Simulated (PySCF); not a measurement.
Compound: cis-Ti(NHMe2)2F4, C4H14F4N2Ti (singlet state).
Bonds: Ti1–N2, Ti1–F12, Ti1–N13, Ti1–F23, Ti1–F24, Ti1–F25, N2–C3, N2–C4, N13–C14, N13–C15. Hydrogens: H5 on N2; H6, H7, H8 on C3; H9, H10, H11 on C4; H16 on N13; H17, H18, H19 on C14; H20, H21, H22 on C15.

The calculation used PBE0-D3(BJ)/def2-SVP geometry optimisation, gas phase in PySCF.

Q: How far are the bound atoms from Ti1?

A: 6 atoms: F12 1.755 Å, F23 1.761 Å, F25 1.795 Å, F24 1.807 Å, N13 2.333 Å, N2 2.339 Å. The nearest atom not counted as bound is H16, at 2.70 Å.

Q: List the angles at Ti1.

A: 
```csv
angle,degrees,distance of the outer atoms (Å)
N2–Ti1–F12,175.3,4.09
N13–Ti1–F23,168.2,4.07
F24–Ti1–F25,151.1,3.49
F12–Ti1–F23,102.3,2.74
F23–Ti1–F25,100.4,2.73
F23–Ti1–F24,99.7,2.73
F12–Ti1–F24,98.2,2.69
F12–Ti1–F25,97.6,2.67
F12–Ti1–N13,89.1,2.90
N2–Ti1–N13,86.3,3.19
N2–Ti1–F23,82.3,2.73
N2–Ti1–F24,81.6,2.74
N13–Ti1–F25,80.7,2.70
N2–Ti1–F25,80.6,2.71
N13–Ti1–F24,75.5,2.57
```

Q: Describe the arrangement about Ti1 in numbers.

A: The three widest angles are 175.3°, 168.2° and 151.1°, the others run from 75.5° to 102.3°. The Ti–F distances aren't all alike: 1.755 to 1.807 Å.

Q: What are the other bond lengths?

A: N2–C3 and 3 like bonds 1.461 Å. (A selection.)

Q: Give some angles away from the centre.

A: Ti1–N2–C3 109.8°, Ti1–N2–C4 111.4°, C3–N2–C4 111.8°, Ti1–N13–C15 117.1°, C14–N13–C15 112.6°.

Q: What are the rotational constants (commonest isotopes, rigid rotor)?

A: A = 1092, B = 723.7, C = 648.0 MHz: an asymmetric top.

Point group: C1 (no symmetry element, even within 0.4 Å). Charge 0, singlet. Stationary, but not proved a minimum.

Time: 4.3 min wall, 11 min CPU; peak memory 1.5 GiB. Hardware: 2 threads, AMD EPYC 9R45 (x86_64), no GPU, on a shared host. These figures are those of the optimisation.
